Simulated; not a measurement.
Cost and result up the ladder for GaCl2(nPr) (C3H7Cl2Ga) (13 atoms). Total charge 0; singlet. Geometry: B3LYP-D4/def2-SVP.

```xyz
13

C    -0.030   -0.801    0.056
C    -0.086    0.735    0.029
C    -1.232    1.294    0.875
Cl    1.226   -2.085   -3.102
Cl    3.454   -1.765   -0.258
Ga    1.445   -1.528   -1.024
H     0.107   -1.169    1.087
H    -0.967   -1.235   -0.331
H    -0.196    1.089   -1.011
H     0.871    1.152    0.391
H    -1.130    0.992    1.930
H    -1.256    2.395    0.841
H    -2.207    0.925    0.516
```

The program on 4 threads of Arm Neoverse V1 on a shared host. Times are rough, and most runs start from the orbitals of an earlier one. ωB97M-V/def2-TZVP serves as the yardstick here, not as an exact answer. Differences are given only for rows in sets of like size (and for xTB, whose basis is part of the method), since another set adds its own error. Binding counts from free atoms at the same level (C triplet, Cl doublet, Ga doublet, H doublet; other spins of the atoms weren't run), without zero-point energy or a counterpoise term.

Correlated methods freeze 22 core orbitals; core or outer-core shells of Ga are correlated, in sets that lack core-valence functions. The rows differ in basis, and correlated rows in double-zeta sets carry the largest basis error.

Correlated methods converge slowly with the basis, most of all in double-zeta sets.

```csv
level,functions,binding energy per atom (eV),difference from ωB97M-V/def2-TZVP (eV)
CCSD(T)/def2-SVP,145,3.64,–
MP2/def2-TZVP,257,3.73,-0.06
PBE-D4/def2-TZVP (with forces),257,3.84,0.06
HF/def2-TZVP,257,2.87,-0.91
PBE0-D4/def2-TZVP,257,3.81,0.02
PBE0-D4/def2-SVP,145,3.84,–
PBE-D4/def2-SVP,145,3.88,–
ωB97M-V/def2-TZVP,257,3.79,0.00
r2SCAN-D4/def2-TZVP,257,3.81,0.02
```

Question: Estimate how long each takes.

Answer: PBE-D4/def2-SVP 1.7 s; PBE0-D4/def2-SVP 2.6 s; PBE-D4/def2-TZVP (with forces) 3.8 s; HF/def2-TZVP 4 s; MP2/def2-TZVP 5 s; PBE0-D4/def2-TZVP 6 s; r2SCAN-D4/def2-TZVP 6.5 s; ωB97M-V/def2-TZVP 16 s; CCSD(T)/def2-SVP 28 s. On shared hardware such times vary by a factor of up to 3.
